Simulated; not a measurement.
The numbers below are computed, except where a source is named.
Minus the highest occupied eigenvalue as an estimate of the ionisation energy, Kr to Kr19+. The LB94 potential has the -1/r tail that LDA and GGA lack but no energy functional. Code: a radial shooting solver on a logarithmic mesh with Libxc functionals. Model: non-relativistic Kohn-Sham, LB94 model potential, spin-polarised, spherical densities, point nucleus; open shells are filled with parallel spins first.

| species | configuration | HOMO | -e(HOMO) (eV) | <r> (bohr) | IE, NIST (eV) | kind |
|---|---|---|---|---|---|---|
| Kr | [Kr] | 4p | 14.383 | 1.93 | 14.000 | exp. |
| Kr+ | [Ar] 3d10 4s2 4p5 | 4p down | 25.089 | 1.82 | 24.360 | exp. |
| Kr2+ | [Ar] 3d10 4s2 4p4 | 4p down | 36.946 | 1.72 | 35.84 | exp. |
| Kr3+ | [Ar] 3d10 4s2 4p3 | 4p up | 50.677 | 1.66 | 50.9 | exp. |
| Kr4+ | [Ar] 3d10 4s2 4p2 | 4p up | 64.262 | 1.60 | 64.7 | semi-emp. |
| Kr5+ | [Ar] 3d10 4s2 4p1 | 4p up | 78.677 | 1.53 | 78.5 | semi-emp. |
| Kr6+ | [Ar] 3d10 4s2 | 4s | 110.98 | 1.36 | 109.13 | theory |
| Kr7+ | [Ar] 3d10 4s1 | 4s up | 128.37 | 1.33 | 125.80 | exp. |
| Kr8+ | [Ar] 3d10 | 3d | 232.52 | 0.540 | 233 | semi-emp. |
| Kr9+ | [Ar] 3d9 | 3d down | 269.57 | 0.525 | 268 | theory |
| Kr10+ | [Ar] 3d8 | 3d down | 308.33 | 0.511 | 308 | theory |
| Kr11+ | [Ar] 3d7 | 3d down | 348.70 | 0.497 | 350 | theory |
| Kr12+ | [Ar] 3d6 | 3d down | 390.62 | 0.485 | 391 | theory |
| Kr13+ | [Ar] 3d5 | 3d up | 443.36 | 0.471 | 446 | theory |
| Kr14+ | [Ar] 3d4 | 3d up | 489.36 | 0.461 | 492 | theory |
| Kr15+ | [Ar] 3d3 | 3d up | 536.88 | 0.450 | 540 | theory |
| Kr16+ | [Ar] 3d2 | 3d up | 585.85 | 0.441 | 591 | theory |
| Kr17+ | [Ar] 3d1 | 3d up | 636.22 | 0.431 | 640 | theory |
| Kr18+ | [Ar] | 3p | 780.76 | 0.470 | 785.32 | semi-emp. |
| Kr19+ | [Ne] 3s2 3p5 | 3p down | 828.53 | 0.464 | 832 | semi-emp. |

Reference values: NIST Atomic Spectra Database (exp. = measured, semi-emp. = semi-empirical, theory = theoretical value adopted there). Open shells are spherical and high-spin; term and fine-structure splittings are not resolved.

Run times: 20 timed runs behind this needed 0.06 to 2.3 s of wall time each (median 0.08 s), on one thread (processor not recorded).
